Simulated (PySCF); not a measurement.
Ga(Br)(OH)2 (BrGaH2O2), SMILES [OH][Ga]([Br])[OH]. Atoms are numbered in the order given.

```xyz
6

Ga    -0.0024     0.7476     0.0000
Br    -0.0155    -1.5207     0.0000
O     -1.5409     1.6171     0.0000
H     -1.4245     2.5741     0.0000
O      1.5084     1.6757     0.0000
H      2.3040     1.1328     0.0000
```
Charge 0, spin multiplicity 1.

Geometry optimised at PBE0-D3(BJ)/def2-SVP. The structure was generated by enumeration; whether it is a known compound was not checked. The values are those of a single conformer.

The numbers are results of PBE/def2-TZVP in PySCF, not measurements.

Atomic charges (e):

```tsv
atom	meta-Löwdin	Löwdin	IAO	Mulliken
Ga1	0.87	-0.24	___	0.55
Br2	-0.23	0.21	___	-0.23
O3	-0.67	-0.16	___	-0.47
H4	0.35	0.18	___	0.31
O5	-0.68	-0.17	___	-0.48
H6	0.35	0.17	___	0.31
```

Problem. Fill in the missing entries. (An estimate is asked for; the answer gives what the named calculation found.)

Solution. 
- Ga1, IAO: 0.94
- Br2, IAO: -0.22
- O3, IAO: -0.72
- H4, IAO: 0.36
- O5, IAO: -0.73
- H6, IAO: 0.37
